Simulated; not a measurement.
Starting geometry of a relaxation: [Al(OSiH3)2]+ (intended: SMILES [SiH3][O][Al+][O][SiH3]), bond Si8-H9 stretched by 0.5 A.

```xyz
11

Al     0.0272     0.0013     0.0556
O     -1.3283     0.1670     0.9131
Si    -2.8039     0.3821     1.8380
H     -2.6298    -0.6282     2.8763
H     -3.7989     0.1026     0.8103
H     -2.6737     1.7735     2.2570
O      1.3678    -0.1594    -0.8210
Si     2.8272    -0.3148    -1.7786
H      2.2060    -1.5376    -3.1824
H      3.7671    -0.8658    -0.8035
H      3.0395     1.0791    -2.1649
```
Charge +1, spin multiplicity 1.

Method: B3LYP (VWN5)/def2-TZVP, restricted as run.

After 9 energy evaluations the energy has fallen by 32.0 kcal/mol and the intended bonds are there. Against the start: Newly counted as bonds: Si8–H9 (1.96 → 1.47 Å). The end point (D3): very flat minimum (lowest mode 8i cm⁻¹; its symmetry is not resolved).

Final geometry:
Bonds (Å): Al1–O2 1.611, Al1–O7 1.611, O2–Si3 1.704, Si3–H4 1.472, Si3–H5 1.472, Si3–H6 1.472, O7–Si8 1.704, Si8–H9 1.472, Si8–H10 1.472, Si8–H11 1.472; angles (°): O2–Al1–O7 180.0, Al1–O2–Si3 179.8, O2–Si3–H4 105.9, O2–Si3–H5 105.9, O2–Si3–H6 105.9, H4–Si3–H5 112.8, H4–Si3–H6 112.8, H5–Si3–H6 112.8, Al1–O7–Si8 179.9, O7–Si8–H9 105.9, O7–Si8–H10 105.9, O7–Si8–H11 105.9, H9–Si8–H10 112.8, H9–Si8–H11 112.8, H10–Si8–H11 112.8.

Bonds are judged by distance (1.2 times the sum of covalent radii, 1.32 for bridging hydrogen, 1.5 where pieces are held stiffly; atoms across a flat four-ring of two O, N, S or halogen bridges, and doubly bridged s-block atoms, are not joined).
